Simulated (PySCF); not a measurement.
One formula, C5H5F3O, several structures.

PySCF, CAM-B3LYP/def2-SVPD, density fitting, gas phase; each molecule at its own GFN2-xTB geometry, one conformer. Singlet excitations by full TDDFT with frozen cores and triplets by Tamm–Dancoff TDDFT. 

Torsions of the conformers computed, which needn't be the lowest (atom-mapped SMILES):
- `[CH:1]#[C:2][C@@H:3]([CH2:4][OH:5])[C:6]([F:7])([F:8])[F:9]`: C2–C3–C4–O5 -66°, C2–C3–C6–F7 -62°, H–O5–C4–C3 61°
- `[CH3:1]/[CH:2]=[CH:3]\[C:4](=[O:5])[C:6]([F:7])([F:8])[F:9]`: C2–C3–C4–O5 -7°, C3–C4–C6–F7 58°
- `[CH2:1]=[C:2]([O:3]/[CH:4]=[CH:5]/[F:6])[CH:7]([F:8])[F:9]`: C1–C2–O3–C4 17°, C2–O3–C4–C5 -164°, C1–C2–C7–F8 40°
- `[CH2:1]=[CH:2][C:3]([O:4][CH2:5][F:6])=[C:7]([F:8])[F:9]`: C1–C2–C3–O4 1°, C2–C3–O4–C5 -172°, C3–O4–C5–F6 65°
- `[F:1][CH:2]([F:3])[C@@H:4]1[CH:5]=[CH:6][C@@H:7]([F:8])[O:9]1`: F1–C2–C4–C5 -76°
- `[F:1][CH2:2][C@@H:3]1[O:4][C@@H:5]([F:6])[CH:7]=[C:8]1[F:9]`: F1–C2–C3–O4 65°
- `[CH2:1]=[C:2]1[C@@H:3]([F:4])[O:5][C@@H:6]1[CH:7]([F:8])[F:9]`: O5–C6–C7–F8 -70°
- `[CH3:1][C:2](=[O:3])/[C:4]([F:5])=[CH:6]/[CH:7]([F:8])[F:9]`: C1–C2–C4–F5 0°, C4–C6–C7–F8 120°
- `[CH3:1][C@:2]1([C:3]([F:4])=[C:5]([F:6])[F:7])[CH2:8][O:9]1`: C1–C2–C3–F4 -60°
- `[CH3:1]/[C:2]([CH:3]=[O:4])=[CH:5]/[C:6]([F:7])([F:8])[F:9]`: C1–C2–C3–O4 0°, C2–C5–C6–F7 60°

Reference: `C#C[C@@H](CO)C(F)(F)F`, with HOMO energy -9.83 eV, LUMO energy 0.99 eV, lowest singlet excitation 6.61 eV, lowest triplet excitation 5.51 eV, mean polarisability 64.1 au and dipole moment 1.98 D.

Changes against it:

| molecule | Δ electronic energy (kcal/mol) | Δ HOMO energy (eV) | Δ LUMO energy (eV) | Δ lowest singlet excitation (eV) | Δ lowest triplet excitation (eV) | Δ mean polarisability (au) | Δ dipole moment (D) |
| --- | --- | --- | --- | --- | --- | --- | --- |
| C=CC(OCF)=C(F)F | +4.4 | +1.71 | -0.84 | -0.76 | -2.22 | +6.6 | -0.04 |
| FC[C@@H]1O[C@@H](F)C=C1F | -18.4 | +0.24 | -0.39 | +0.70 | -1.01 | -1.9 | -0.62 |
| C=C1[C@@H](F)O[C@@H]1C(F)F | -3.7 | -0.02 | -0.82 | +0.40 | -1.18 | -0.6 | -0.88 |
| CC(=O)/C(F)=C/C(F)F | -24.0 | +0.07 | -2.36 | -2.71 | -2.12 | +2.9 | +1.18 |
| C[C@]1(C(F)=C(F)F)CO1 | +14.5 | +0.91 | +0.04 | -0.01 | -1.02 | -0.2 | +0.40 |
| C/C(C=O)=C/C(F)(F)F | -28.6 | +0.23 | -2.49 | -2.99 | -2.43 | +2.5 | +0.72 |

Rows whose labels were lost:

| row | Δ electronic energy (kcal/mol) | Δ HOMO energy (eV) | Δ LUMO energy (eV) | Δ lowest singlet excitation (eV) | Δ lowest triplet excitation (eV) | Δ mean polarisability (au) | Δ dipole moment (D) |
| --- | --- | --- | --- | --- | --- | --- | --- |
| P | -27.4 | +0.12 | -2.44 | -2.81 | -2.24 | +3.2 | +2.00 |
| Q | -26.1 | 0.00 | -0.62 | +0.61 | -1.06 | -2.1 | -0.97 |
| R | +5.5 | +1.43 | -0.72 | -0.72 | -1.67 | +5.5 | -0.89 |

Task: Which row belongs to which of `C/C=C\C(=O)C(F)(F)F`, `C=C(O/C=C/F)C(F)F` and `FC(F)[C@@H]1C=C[C@@H](F)O1`?

Result: P = `C/C=C\C(=O)C(F)(F)F`, Q = `FC(F)[C@@H]1C=C[C@@H](F)O1` and R = `C=C(O/C=C/F)C(F)F`. P and Q are told apart most clearly by the lowest singlet excitation (-2.81 against +0.61 eV); P and R are told apart most clearly by the electronic energy (-27.4 against +5.5 kcal/mol); Q and R are told apart most clearly by the electronic energy (-26.1 against +5.5 kcal/mol); P lies nearest to the labelled row of `CC(=O)/C(F)=C/C(F)F`; Q comes close to the labelled row of `FC[C@@H]1O[C@@H](F)C=C1F` in every column.

Task: Fit a straight line for the change of the LUMO energy against that of the lowest singlet excitation over the labelled rows, and test it on P, Q and R.

Result: Over the 6 labelled rows the slope is 0.609 eV/eV, the intercept -0.60 eV, r = 0.93 and the standard error 0.43 eV. P: predicted -2.31, computed -2.44 eV; Q: predicted -0.23, computed -0.62 eV; R: predicted -1.04, computed -0.72 eV. The mean miss is 0.28 eV, against 0.75 eV for guessing the labelled rows' mean: the line carries over to these rows.

Time and hardware: 10 timed runs behind this (TDDFT CAM-B3LYP/def2-SVPD; inputs of 14 atoms) took 46 s to 1.9 min of wall time each (median 82 s), on one thread of various Arm Neoverse processors (where recorded). Some hosts were shared, so the times are rough.
